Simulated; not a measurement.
Reactions of `C[C](=N)[AlH2]`.

Calculated with an electronic-structure code (gas phase, PBE0-D4/def2-TZVP geometries, no zero-point term in ΔE). CCSD(T)/CBS is the MP2 limit (def2-TZVPP, def2-QZVPP) plus CCSD(T) − MP2 in def2-TZVPP, frozen cores. def2 core potentials past Kr. For Ge, Sn outer-core shells are correlated without core-valence functions, which leaves a few kJ/mol of doubt a bond. Scalar relativity is left out up to krypton. One conformer a species, not always the lowest. Close contacts that the SMILES don't draw, and that count in the energies: H···Al 2.01 Å in `B[CH](B)[AlH2]`; Cl···Al 2.60 Å in `O[B]([AlH2])CCl`.

| reaction | CCSD/CBS(def2) (kJ/mol) | CCSD(T)/CBS(def2) (kJ/mol) |
| --- | --- | --- |
| `C[C](=N)[AlH2]` + `BC(B)C` → `B[CH](B)[AlH2]` + `CC(C)=N` | -118 | -123 |
| `C[C](=N)[AlH2]` + `F[CH]([SiH3])[GeH3]` → `F[CH]([AlH2])[SiH3]` + `C[C](=N)[GeH3]` | -5 | -4 |
| `C[C](=N)[AlH2]` + `OBCCl` → `O[B]([AlH2])CCl` + `CC=N` | 19 | 19 |
| `C[C](=N)[AlH2]` + `CC(C)N` → `CC(C)[NH][AlH2]` + `CC=N` | -112 | -111 |
| `C[C](=N)[AlH2]` + `[SH][SnH3]` → `[AlH2][S][SnH3]` + `CC=N` | -145 | -145 |
| `C[C](=N)[AlH2]` + `N[CH](F)[GeH3]` → `[AlH2][GeH3]` + `CC(=N)C(N)F` | -62 | -60 |

Largest T1 diagnostic: 0.014, for `B[CH](B)[AlH2]`.

Wall-clock times of runs on species here (6 to 15 atoms): PBE0-D4/def2-TZVPP single point (17 runs), 1 to 7 s each; PBE0-D4/def2-TZVP vibrational analysis (12 runs), 25 s to 4.8 min each. They ran on 2 to 4 threads of various Arm Neoverse and Intel Xeon processors (where recorded). Some hosts were shared, so the times are rough. The program was a development build.
